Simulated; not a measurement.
Computed with an electronic-structure code on PBE0-D4/def2-TZVP structures; ΔE is electronic, products minus reactants. CCSD(T)/CBS adds triple-zeta CCSD(T) − MP2 to the extrapolated MP2 energy (def2 sets, frozen cores). This one scheme is used for every species. DFT in def2-TZVPP. B3LYP here is the variant with VWN-RPA as its local correlation; programs differ in this. Each species was taken in one conformer, which may not be the lowest.

Reaction (ligand exchange at the Si–O bond): `CO[SiH](N)F` + `N[SiH](N)O` → `N[Si@H](O)N[Si@@H](N)F` + CH₃OH

```tsv
species	B3LYP-D4 energy (Eh)
`CO[SiH](N)F`	-561.34076
`N[SiH](N)O`	-478.08675
`N[Si@H](O)N[Si@@H](N)F`	-923.63624
CH₃OH	-115.78095
```

**Question.** Work out ΔE.

**Answer.** ΔE = (-923.63624) + (-115.78095) − (-561.34076) − (-478.08675) = 0.01032 Eh = +27.1 kJ/mol. CCSD(T)/CBS gives +28.2 kJ/mol.

Largest T1 diagnostic among the species: 0.011.

In def2-TZVPP, CCSD(T) changes the Hartree–Fock value by −20.5 kJ/mol (the triples alone add −3.6 kJ/mol) and MP2 changes it by −20.1 kJ/mol. The D4 term adds −9.3 kJ/mol with B3LYP and −5.4 kJ/mol with PBE0; it sums over pairs of atoms, weighted by their polarisabilities, and B3LYP, whose exchange is more repulsive, gets the larger term.

Wall-clock times of runs on species here (6 to 15 atoms): PBE0-D4/def2-TZVPP single point (4 runs), 1.2 to 3.6 s each on 2 to 4 threads, plus one NVIDIA H100 GPU for one of the runs; PBE0-D4/def2-TZVP vibrational analysis (3 runs), 29 s to 2.7 min each on 2 to 4 threads. The processor was AMD EPYC 7R13 (where recorded). Some hosts and some GPUs were shared, and the program was a development build.
